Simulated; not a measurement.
Species: neutral oganesson. Configuration: [Rn] 5f14 6d10 7s1 7p6 7d1 (a chosen configuration; the ground configuration is not known). Calculated with a radial shooting solver on a logarithmic mesh with Libxc functionals: Dirac Kohn-Sham, exchange-only LDA, spin-unpolarised, spherical densities, point nucleus; open shells fill j = l - 1/2 first. Some entries of the table are withheld. Estimate them.

| orbital | occ. | eigenvalue (eV) | <r^2> (bohr^2) | r(max) (bohr) |
|---|---|---|---|---|
| 1s1/2 | 2 | -224691.6 | 0.0001122 | 0.004356 |
| 2s1/2 | 2 | -47014.43 | 0.001582 | 0.03060 |
| 2p1/2 | 2 | -45536.69 | 0.0009989 | 0.01909 |
| 2p3/2 | 4 | -30594.37 | 0.002156 | 0.03248 |
| 3s1/2 | 2 | -12751.53 | 0.01070 | 0.08952 |
| 3p1/2 | 2 | (1) | 0.009320 | 0.08119 |
| 3p3/2 | 4 | (2) | 0.01537 | 0.1069 |
| 3d3/2 | 4 | -7631.728 | 0.01117 | 0.08038 |
| 3d5/2 | 6 | -7062.976 | 0.01266 | 0.08638 |
| 4s1/2 | 2 | -3755.654 | 0.04829 | (3) |
| 4p1/2 | 2 | -3458.779 | (4) | 0.1940 |
| 4p3/2 | 4 | -2398.249 | (5) | 0.2407 |
| 4d3/2 | 4 | -1988.839 | 0.06651 | 0.2267 |
| 4d5/2 | 6 | -1831.374 | 0.07302 | 0.2380 |
| 4f5/2 | 6 | -1296.195 | 0.06133 | (6) |
| 4f7/2 | 8 | -1249.059 | 0.06413 | (7) |
| 5s1/2 | 2 | -1043.632 | 0.1832 | 0.3946 |
| 5p1/2 | 2 | -910.9095 | 0.1893 | 0.3978 |
| 5p3/2 | 4 | -593.8563 | 0.2809 | 0.4835 |
| 5d3/2 | 4 | -416.6447 | 0.3091 | 0.4952 |
| 5d5/2 | 6 | -374.4985 | 0.3390 | 0.5177 |
| 6s1/2 | 2 | -228.2218 | 0.7103 | 0.7642 |
| 6p1/2 | 2 | -177.4900 | 0.7926 | (8) |
| 5f5/2 | 6 | -161.7135 | 0.4246 | (9) |
| 5f7/2 | 8 | -151.9282 | 0.4445 | (10) |
| 6p3/2 | 4 | -101.5925 | 1.242 | (11) |
| 6d3/2 | 4 | -44.1199 | 1.784 | 1.117 |
| 6d5/2 | 6 | -37.0601 | 2.018 | 1.179 |
| 7s1/2 | 1 | -32.2597 | 3.467 | 1.602 |
| 7p1/2 | 2 | -18.8102 | 4.610 | 1.783 |
| 7p3/2 | 4 | -8.4045 | 8.738 | 2.370 |
| 7d3/2 | 1 | -0.3283 | 80.04 | 4.666 |
| 7d5/2 | 0 | -0.2283 | 113.8 | 5.903 |

Answer. 
(1) 3p1/2 eigenvalue (eV): -12117.49
(2) 3p3/2 eigenvalue (eV): -8463.224
(3) 4s1/2 r(max) (bohr): 0.1993
(4) 4p1/2 <r^2> (bohr^2): 0.04680
(5) 4p3/2 <r^2> (bohr^2): 0.07080
(6) 4f5/2 r(max) (bohr): 0.1928
(7) 4f7/2 r(max) (bohr): 0.1976
(8) 6p1/2 r(max) (bohr): 0.7964
(9) 5f5/2 r(max) (bohr): 0.5422
(10) 5f7/2 r(max) (bohr): 0.5537
(11) 6p3/2 r(max) (bohr): 0.9835

Cost: the calculation behind this took 0.36 s of wall time on one thread of Arm Neoverse N1. The host was shared with other jobs, which can slow a run.
